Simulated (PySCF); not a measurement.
Problem. What does the GFN2-xTB structure of `CCSCCC#N` look like in three dimensions?

Solution. 
```xyz
16
C5H9NS angstrom
C     -1.890    0.779   -0.255
C     -1.788   -0.725   -0.428
S     -0.208   -1.274   -1.161
C      0.968   -0.889    0.184
C      1.754    0.391   -0.105
C      2.616    0.709    1.004
N      3.281    0.947    1.903
H     -2.898    1.043    0.059
H     -1.678    1.283   -1.195
H     -1.197    1.137    0.504
H     -2.539   -1.083   -1.132
H     -1.912   -1.250    0.519
H      0.401   -0.808    1.111
H      1.646   -1.740    0.256
H      1.075    1.231   -0.272
H      2.361    0.259   -1.004
```

Any rigid rotation of these coordinates is as good. Atoms count from 1 in this order. Of the pairs four or more bonds apart, H10···H15 is among the closest relative to their van der Waals radii: 2.40 Å, 100 % of the sum of Bondi's values. The 3 C–C bonds span 1.440 Å (C5–C6, drawn single) to 1.530 Å (C4–C5, drawn single), a spread of 0.090 Å.

Bonds between heavy atoms (Å): C1–C2 1.517, C2–S3 1.826, S3–C4 1.828, C4–C5 1.530, C5–C6 1.440, C6≡N7 1.143.

Structure optimised with GFN2-xTB, isolated species.

Point group: C1 (no symmetry element, even within 0.4 Å). Whether it is a minimum is left open (no frequencies). One conformer, not necessarily the lowest (C1–C2–S3–C4 68°, C2–S3–C4–C5 -102°, S3–C4–C5–C6 177°).

All values are computed, not measured.

Cost: the TDDFT CAM-B3LYP/def2-SVPD run behind this (16 atoms in its input) took 45 s of wall time on one thread of Arm Neoverse V2, with a peak memory of 1 GiB. The host was shared with other jobs.
